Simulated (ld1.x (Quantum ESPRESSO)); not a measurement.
## PBE PAW dataset for terbium (Tb), fully relativistic all-electron reference.

* Element: terbium
* Generator: ld1.x (Quantum ESPRESSO) 7.5
* Type: PAW
* Functional: PBE
* Relativity: fully relativistic
* Frozen core: [Kr] 4d10
* Valence charge: 19
* Reference configuration: 4f8.5 5s2 5p6 5d0.5 6s2 6p0
* Partial waves: 5s (bound): rcut 1.85, rcutus 2.00 bohr; 6s (bound): rcut 1.85, rcutus 2.00 bohr; 5p (bound): rcut 2.05, rcutus 2.30 bohr; 6p (bound, empty): rcut 2.05, rcutus 2.30 bohr; 5d (bound): rcut 2.75, rcutus 3.35 bohr; 5d channel at 3.85 Ry: rcut 2.75, rcutus 3.35 bohr; 4f (bound): rcut 0.80, rcutus 1.05 bohr; 4f channel at 0.4 Ry: rcut 0.80, rcutus 1.05 bohr
* Local potential: all-electron potential smoothed inside 2.40 bohr (lloc = -1)
* Core correction: Bessel-smoothed model core inside 0.55 bohr
* Augmentation charge: BESSEL, radius 0.80 bohr

Open shells are filled in proportion to 2j + 1 (rel_dist='average').

All-electron outer shells of the reference configuration (PBE, scalar-relativistic, ld1.x):

| shell | level (eV) | outermost node (bohr) | outermost maximum (bohr) |
| --- | --- | --- | --- |
| 4p | -283.84 | 0.28 | 0.53 |
| 4d | -150.29 | 0.26 | 0.55 |
| 5s | -49.40 | 0.64 | 1.18 |
| 5p | -26.40 | 0.69 | 1.33 |
| 4f | -5.90 | – | 0.56 |
| 6s | -3.99 | 1.59 | 3.41 |
| 5d | -1.88 | 0.78 | 2.02 |
| 6p | -1.28 | 1.92 | 4.66 |

Results:

```
Configuration tests : test run stopped at test 1 of 7 (negative rho)
```

The ghost test of this file was not conclusive.

Generation and tests took about 3.1 s on one core of a shared server CPU.
